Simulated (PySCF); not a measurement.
C3H9NSi.
SMILES: `CN1CC[SiH2]1`

Theory: PBE0/pcSseg-1 in PySCF (dipole) on a GFN2-xTB geometry, gas phase.

Take the most abundant isotopes and a rigid rotor. 

(1) What are A, B and C (GHz)?

(2) What kind of rotor is it?

(3) What does the inertial defect say?

(4) Give the other two planar moments, Paa and Pbb, and the rms extents of the mass along the axes.

(5) Give the coordinates in the principal-axis frame, origin at the centre of mass.

(6) Where do the levels up to J = 3 lie, in MHz?

(7) Which types of transition are allowed, and where do some lines up to J = 3 fall?

Results:

(1) Ia = 80.84, Ib = 134.19, Ic = 199.75 u·Å²; 505379 MHz·u·Å²/I gives 6252, 3766 and 2530 MHz, that is A = 6.2515, B = 3.7660, C = 2.5301 GHz.

(2) An asymmetric top; Ray's κ = -0.336.

(3) Not planar: Δ = Ic − Ia − Ib = -15.29 u·Å². For a rigid frame Δ = −2 Σ m c², so Σ m c² = 7.64 u·Å² lies off the ab plane, practically all of it from hydrogen. The atom farthest from that plane is 1.20 Å away.

(4) Paa = Σ m a² = (Ib + Ic − Ia)/2 = 126.55 and Pbb = Σ m b² = (Ia + Ic − Ib)/2 = 73.20 u·Å². With the mass M = 87.05 u, the rms extents √(P/M) along a, b and c are 1.21, 0.92, 0.30 Å.

(5) The sense of each axis is arbitrary; atoms in the order of the calculation.
| atom | mass (u) | a (Å) | b (Å) | c (Å) |
| --- | --- | --- | --- | --- |
| C1 | 12.000 | 2.090 | 0.221 | 0.000 |
| N2 | 14.003 | 0.676 | 0.009 | -0.001 |
| C3 | 12.000 | 0.104 | -1.326 | 0.001 |
| C4 | 12.000 | -1.368 | -0.894 | 0.000 |
| Si5 | 27.977 | -0.775 | 0.924 | 0.000 |
| H6 | 1.008 | 2.558 | -0.238 | -0.880 |
| H7 | 1.008 | 2.554 | -0.214 | 0.894 |
| H8 | 1.008 | 2.294 | 1.289 | -0.013 |
| H9 | 1.008 | 0.397 | -1.897 | 0.889 |
| H10 | 1.008 | 0.398 | -1.898 | -0.887 |
| H11 | 1.008 | -1.910 | -1.228 | -0.879 |
| H12 | 1.008 | -1.912 | -1.226 | 0.878 |
| H13 | 1.008 | -1.043 | 1.719 | 1.204 |
| H14 | 1.008 | -1.046 | 1.724 | -1.200 |

(6) Above 0(0,0):
J = 1: 1(0,1) 6296, 1(1,1) 8782, 1(1,0) 10018
J = 2: 2(0,2) 18530, 2(1,2) 20138, 2(1,1) 23846, 2(2,1) 31302, 2(2,0) 31661
J = 3: 3(0,3) 36146, 3(1,3) 36973, 3(1,2) 44320, 3(2,2) 50191, 3(2,1) 51822, 3(3,1) 65908, 3(3,0) 65976
The levels of one J sum to (2J + 1)J(J + 1)(A + B + C)/3.

(7) The dipole components are |μa| = 0.28 D, |μb| = 0.19 D, |μc| = 0.00 D; the mirror of this Cs structure is the ab plane, so μc vanishes by symmetry and there are no c-type lines. The squared components, which scale the intensities, stand as 1.00 : 0.50 (a : b). Some lines, for components of 0.1 D or more:

```tsv
type	branch	J(Ka,Kc)	MHz	lower level (cm⁻¹)
a	Q	3(2,1) ← 3(2,2)	1631	1.674
b	Q	1(1,0) ← 1(0,1)	3721	0.210
b	Q	2(2,0) ← 2(1,1)	7815	0.795
b	Q	3(1,2) ← 3(0,3)	8175	1.206
b	R	2(0,2) ← 1(1,1)	9748	0.293
a	R	2(1,1) ← 1(1,0)	13828	0.334
b	R	2(1,2) ← 1(0,1)	13842	0.210
b	Q	3(3,0) ← 3(2,1)	14154	1.729
b	Q	3(3,1) ← 3(2,2)	15717	1.674
a	R	3(0,3) ← 2(0,2)	17616	0.618
a	R	3(2,2) ← 2(2,1)	18888	1.044
b	R	3(2,2) ← 2(1,1)	26345	0.795
b	R	3(2,1) ← 2(1,2)	31684	0.672
b	R	3(3,0) ← 2(2,1)	34674	1.044
```

Whether it is a minimum is left open (no frequencies). Zero-point vibration and centrifugal distortion are left out. A rigid rotor knows nothing of internal rotation, which can split or shift real lines. Quadrupole hyperfine structure (14N) is left out.

The run took 20 s on an x86-64 server with one thread, no GPU, shared host. This is the PBE0/pcSseg-1 job that gave the dipole, with the shieldings it also computed.
